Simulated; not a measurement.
HGe, charge +1, singlet, geometry from GFN2-xTB (a state made from the parent by changing its charge); B3LYP/cc-pVDZ.

A correct input:

Input for the program:
Input:
```yaml
crystal:
  periodic: [false, false, false]
  atoms:
    - {symbol: Ge, position_ang: [-0.00000000, -0.00000000, -0.04941072]}
    - {symbol: H, position_ang: [0.00000000, 0.00000000, 1.58114315]}
basis:
  gaussian:
    orbitals: cc-pVDZ
hamiltonian:
  xc: b3lyp
total_charge: 1
```

It converges to -2077.26090 Eh.

Edit:
```diff
 total_charge: 1
+accuracy: tight
```

Problem. Predict the outcome of the edited job.

Solution. accuracy has a value that isn't offered. The program stops before any SCF cycle: `Error: YAML parse error: error: line 12 column 1: unknown variant 'tight', expected one of low, medium, high`.

Edit:
```diff
   atoms:
-    - {symbol: Ge, position_ang: [-0.00000000, -0.00000000, -0.04941072]}
+    - {symbol: Ge, position_ang: [0.00000000, 0.00000000, 1.09197699]}
```

Problem. What happens when this is run?

Solution. Two atoms were placed far too close. The run ends without an error, but with the wrong result: -2074.06986 Eh against -2077.26090 Eh for the correct input (3.19 Eh).

Edit:
```diff
 total_charge: 1
+magnetization: {spin_polarized: true, initial_magnetization: 2}
```

Problem. What happens when this is run?

Solution. 2 unpaired electrons were typed, another state of the same parity. The run ends without an error, but with the wrong result: -2077.17468 Eh against -2077.26090 Eh for the correct input (54.11 kcal/mol). Signs: <S^2> 2.01 in place of 0.00.

Edit:
```diff
   xc: b3lyp
-total_charge: 1
+total_charge: 1.5
```

Problem. What does the program do after this edit?

Solution. The charge isn't a whole number. The program stops before any SCF cycle: `Error: invalid value for 'total_charge': a molecule in open space takes a whole number`.
